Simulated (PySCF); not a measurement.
Here is a job for PySCF.
```python
from pyscf import gto, scf, dft

mol = gto.M(
    atom='''
C    -0.000000   -0.000000   -0.593373
N     0.000000    0.000000    0.508605
''',
    basis='sto-3g',
    charge=1,
    spin=0,
    verbose=4,
)

mf = dft.RKS(mol)
mf.xc = 'revpbe'
mf = mf.density_fit(auxbasis='def2-universal-jkfit')
mf.kernel()
```

What is the computed HOMO-LUMO gap (DF-REVPBE/STO-3G in PySCF)?

1.27 eV

Give the Mulliken (on the basis functions themselves) charges in atom order at the level DF-REVPBE/STO-3G.

C1 0.74, N2 0.26
